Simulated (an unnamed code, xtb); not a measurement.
## Two isomers of C3H9BN2O

Structure I: `CNB(C)NC=O`, a singlet. Structure II: `CCN(BN)C=O`, a singlet. Both are isolated molecules in the gas phase, relaxed with PBE-D3(BJ)/def2-SVP, each in the lowest conformer that the search found.

I (Å):

```xyz
16

C    -1.7935    0.4112   -1.0238
C     0.3744    2.5570   -0.0929
C     1.8756   -0.9240    1.0192
B     0.4409    0.9809    0.0903
N    -0.5571    0.0949   -0.3480
N     1.6239    0.3998    0.7631
O     1.1397   -1.8609    0.7230
H    -2.6838    0.0782   -0.4445
H    -1.8575   -0.0698   -2.0256
H    -1.8871    1.5038   -1.1751
H    -0.3760   -0.9010   -0.1596
H     0.2990    2.8382   -1.1649
H    -0.5212    2.9860    0.4048
H     1.2596    3.0820    0.3202
H     2.3561    1.0363    1.0858
H     2.8576   -1.0929    1.5482
```

II (Å):

```xyz
16

C    -0.3831   -0.8098   -1.0162
C     0.1173    0.6313   -1.1232
C     2.1970    0.9653    0.0946
B     0.1112    1.5913    1.2550
N     0.8104    1.0848    0.0881
N    -1.2904    1.6969    1.3003
O     2.8658    0.5267   -0.8271
H    -1.0818   -0.9377   -0.1645
H     0.4689   -1.5022   -0.8683
H    -0.9108   -1.1110   -1.9438
H    -0.7209    1.3300   -1.3316
H     0.8376    0.7157   -1.9611
H     0.7713    1.9310    2.2169
H    -1.7725    2.0661    2.1174
H    -1.9179    1.4320    0.5412
H     2.6393    1.3299    1.0609
```

Quicker runs give these differences E(II) − E(I): GFN2-xTB −5.7 kcal/mol; HF/STO-3G +7.3 kcal/mol (at GFN2-xTB geometries); r2SCAN-D4/def2-SVP +7.8 kcal/mol (at GFN2-xTB geometries).

Question: Which of the two would you expect CCSD(T)/def2-SVP + ΔMP2/def2-TZVPP electronic energies to favour?

Answer: Structure I; the calculation gives E(II) − E(I) = +5.5 kcal/mol.

The same difference at several levels:

```
                             level             geometry  E(II) − E(I) (kcal/mol)  departure from the last row (kcal/mol)  job, with rough time for the two
                          GFN2-xTB             GFN2-xTB                      −5.7                                   −11.2                      optimisation
                         HF/STO-3G             GFN2-xTB                      +7.3                                    +1.9              single point, 0.36 s
                r2SCAN-D4/def2-SVP             GFN2-xTB                      +7.8                                    +2.4               single point, 4.1 s
               PBE-D3(BJ)/def2-SVP  PBE-D3(BJ)/def2-SVP                      +8.2                                    +2.7                optimisation, 40 s
                       HF/def2-SVP  PBE-D3(BJ)/def2-SVP                      +6.6                                    +1.2           part of the CCSD(T) run
                      MP2/def2-SVP  PBE-D3(BJ)/def2-SVP                      +5.1                                    −0.3           part of the CCSD(T) run
                  CCSD(T)/def2-SVP  PBE-D3(BJ)/def2-SVP                      +5.4                                     0.0                      single point
CCSD(T)/def2-SVP + ΔMP2/def2-TZVPP  PBE-D3(BJ)/def2-SVP                      +5.5                                                        single point, 84 s
```

As drawn, II has 1 C–C, 1 B–H in place of 1 C–B, 1 C–H.

GFN2-xTB puts the two in the other order. The largest departure from CCSD(T)/def2-SVP + ΔMP2/def2-TZVPP is that of GFN2-xTB, 11.2 kcal/mol. The last row adds to CCSD(T) the change of the MP2 difference between the two basis sets, here 0.0 kcal/mol.

With thermal terms from frequencies at re-optimised GFN2-xTB minima (ideal gas, soft modes damped towards free rotors, one conformer each, 298.15 K, 1 atm): on the last row, ΔE + ΔZPE = +5.4, ΔH = +5.0, ΔG = +6.1 kcal/mol.

The correlated steps freeze 7 core orbitals. Codes used: unnamed code, xtb 6.7.1; the last row on 4 threads of Arm Neoverse V1 on a shared host.
